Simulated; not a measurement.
Reaction (ligand exchange at the Si–C bond): `O[SiH2]/C=C\[SiH2]O` + CH₃SH → `CS[SiH2]O` + `C=C[SiH2]O`

Gas-phase electronic energies from the program, PBE0-D4/def2-TZVP geometries. CBS: MP2 limit from def2 TZ/QZ plus the TZ coupled-cluster correction, frozen cores. This one scheme is used for every species. Functionals use def2-TZVPP. B3LYP here is the variant with VWN-RPA as its local correlation; programs differ in this. Each species was taken in one conformer, which may not be the lowest.

`O[SiH2]/C=C\[SiH2]O`:

Cartesian coordinates in Å:
```
O -0.436 1.989 0.271
Si -1.172 0.749 1.109
C -0.129 -0.793 1.187
C 0.644 -1.315 0.225
Si 0.909 -0.730 -1.531
O -0.131 0.440 -2.006
H 0.292 2.434 0.710
H -1.418 1.188 2.510
H -2.459 0.534 0.410
H -0.154 -1.310 2.149
H 1.203 -2.221 0.477
H 0.699 -1.887 -2.436
H 2.335 -0.302 -1.634
H -0.184 1.224 -1.441
```

CH₃SH:

Z-matrix (Å, degrees):
```
C
S 1 1.806
H 1 1.089 2 111.5
H 1 1.089 2 111.5 3 -123.8
H 1 1.090 2 106.2 3 118.1
H 2 1.342 1 97.1 3 61.9
```

`CS[SiH2]O`:

Cartesian coordinates in Å:
```
C 1.548 -0.448 0.573
S 0.072 -1.412 0.129
Si -1.086 0.107 -0.789
O -1.517 1.319 0.238
H 1.292 0.373 1.243
H 2.038 -0.059 -0.319
H 2.228 -1.127 1.086
H -2.261 -0.617 -1.337
H -0.311 0.797 -1.846
H -2.003 1.066 1.024
```

`C=C[SiH2]O`:

Z-matrix (Å, degrees):
```
Si
C 1 1.857
O 1 1.649 2 111.4
H 1 1.491 2 108.7 3 122.7
H 1 1.484 2 111.0 3 -117.5
C 2 1.330 1 122.9 3 6.6
H 2 1.090 1 118.9 3 -173.1
H 3 0.958 1 117.3 2 72.7
H 6 1.087 2 121.4 1 0.7
H 6 1.086 2 122.4 1 -179.7
```

**Question.** Is it downhill or uphill in electronic energy at CCSD(T)/CBS, and by how much? (Estimate.)

**Answer.** The calculation gave: Downhill: ΔE = -14.7 kcal/mol.

**Question.** What do these levels give: ωB97M-V, B2PLYP, B3LYP, HF/def2-QZVPP, HF/CBS(def2), MP2/CBS(def2)? (Estimate.)

**Answer.** The calculation gave: ωB97M-V -14.3, B2PLYP -14.8, B3LYP -14.8, HF/def2-QZVPP -16.8, HF/CBS(def2) -16.8, MP2/CBS(def2) -15.7 kcal/mol.

Largest T1 diagnostic among the species: 0.012.

In def2-TZVPP, CCSD(T) changes the Hartree–Fock value by +2.9 kcal/mol (the triples alone add +0.3 kcal/mol) and MP2 changes it by +1.9 kcal/mol. The D4 term adds +1.5 kcal/mol with B3LYP and +0.9 kcal/mol with PBE0; it sums over pairs of atoms, weighted by their polarisabilities, and B3LYP, whose exchange is more repulsive, gets the larger term.

Wall times of runs on species here (6 to 14 atoms): PBE0-D4/def2-TZVPP single point (4 runs), 0.35 to 51 s each on 2 to 4 threads, plus one NVIDIA H100 GPU for one of the runs; CCSD(T)/def2-QZVPP single point, 14 s on 4 threads; PBE0-D4/def2-TZVP relaxation (4 runs), 2.7 to 77 s each on 2 to 4 threads, plus one NVIDIA H100 GPU for one of the runs; PBE0-D4/def2-TZVP vibrational analysis (3 runs), 7.5 s to 4 min each on 2 to 4 threads. They ran on various AMD EPYC, Arm Neoverse and Intel Xeon processors (where recorded). Some hosts and some GPUs were shared, so the times are rough. The program was a development build.
